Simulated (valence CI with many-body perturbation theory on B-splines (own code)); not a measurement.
**Fm XCIII: key properties**

Computed by valence CI with perturbative core correlation (CI+MBPT): six valence electrons over a frozen Dirac-Fock core [He], a basis of 9 s, 9 p, 8 d, 6 f, 3 g, 1 h functions for each j, with the one-electron correlation potential Σ1, the two-electron term Σ2, the three-electron term Σ3, Breit, model QED; selected CI, second order for the rest, scaled by the run's own slope (own B-spline code, finite nucleus).

No measured spectrum was set against this ion. As an estimate, large intervals hold to a few tenths of a per cent, small ones and those within an open d or f shell to about a per cent. Among the levels kept, up to 2400 cm⁻¹ of a level comes from second order outside the variational space, and about a tenth of that is noise between levels of different J, which matters for small intervals.

Levels are named by their leading jj configuration (3d3/2^4 stands for four electrons in 3d with j = 3/2), which in mixed levels can hold well under half, so a name can repeat and another be missing.

Rates and lifetimes use the calculated energies. Strong lines usually hold to 10 to 20 %, long lifetimes can be off by a factor of two.

(1) What is the ground level?

(2) What is the ionisation energy?

(3) Where does the other parity begin?

(4) What are the static dipole polarisabilities of the lowest levels?

(5) Among levels below 182880 × 10³ cm⁻¹, which E1 lines absorb most strongly from the ground level?

Results:

(1) (2s^2 2p1/2^2 2p3/2^2) J=2, composition 67 % 2s2 2p4 3P + 33 % 2s2 2p4 1D, g = 1.269.

(2) 31336 eV; NIST lists 31300 ± 400 eV (theoretical).

(3) At (2s 2p1/2^2 2p3/2^3) J=2, 53871 × 10³ cm⁻¹.

(4) (2s^2 2p1/2^2 2p3/2^2) J=2 1.06e-05 (tensor 5.3e-08); (2s^2 2p1/2^2 2p3/2^2) J=0 1.05e-05 bohr³, of which the core gives 4.54e-08.

(5) to (2s^2 2p1/2^2 2p3/2 3d5/2) J=3 at 0.06875 nm, f = 0.805; to (2s^2 2p1/2^2 2p3/2 3d5/2) J=2 at 0.06883 nm, f = 0.255; to (2s 2p1/2^2 2p3/2^2 3p1/2) J=3 at 0.05561 nm, f = 0.129.

Run time: the calculation behind this needed 4.7 min of wall time on one thread of Intel Xeon at 2.3 GHz. The host was shared with other jobs, which can slow a run.
